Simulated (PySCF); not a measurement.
C₅H₆Cl₂.
SMILES: `C=CC(=C)C(Cl)Cl`

Torsions of this conformer, `[CH2:1]=[CH:2][C:3](=[CH2:4])[CH:5]([Cl:6])[Cl:7]`: C1–C2–C3–C4 180°, C2–C3–C5–Cl6 63°.

The closed-shell ground state was solved at several levels (PySCF, density fitting, gas phase, non-relativistic). Isolated species at its PBE0-D3(BJ)/def2-SVP geometry (one conformer only).

```json
{"level": "PBE0/pcSseg-1", "basis functions": "163", "total energy (Eh)": "-1113.8910", "HOMO (eV)": "-7.22", "LUMO (eV)": "-1.40", "gap (eV)": "5.82", "dipole (D)": "2.08"}
{"level": "wB97X-D/def2-SVPD", "basis functions": "202", "total energy (Eh)": "-1114.0132", "HOMO (eV)": "-9.01", "LUMO (eV)": "0.28", "gap (eV)": "9.29", "dipole (D)": "2.05"}
```

Problem. What might wB97X-D/pcSseg-2 (350 basis functions) give for the same quantities?

Solution. Total energy -1114.5367 Eh, HOMO -8.97 eV, LUMO 0.29 eV, gap 9.26 eV, dipole 2.03 D.

Problem. Over all these levels, which gives the widest orbital gap and which the narrowest?

Solution. wB97X-D/def2-SVPD (range-separated hybrid) has the widest, 9.29 eV, and PBE0/pcSseg-1 (global hybrid, 25 % exact exchange) the narrowest, 5.82 eV. Functional and basis both differ between the two, so the spread mixes both effects.

Problem. How far do the dipole and the HOMO energy spread over the levels?

Solution. The dipole runs from 2.03 to 2.08 D (mean 2.05 D) and the HOMO from -9.01 to -7.22 eV.

The pairwise dispersion term of wB97X-D wasn't added to the energies; at a given geometry it leaves orbitals and properties as they are.

Wall time of the runs with 13 atoms in the input: PBE0/pcSseg-1 NMR shielding, 28 s; TDDFT wB97X-D/def2-SVPD, 1.7 min; wB97X-D/pcSseg-2 NMR shielding, 2.3 min. They ran on one thread (processor not recorded). The times give a sense of scale, and aren't a controlled comparison.
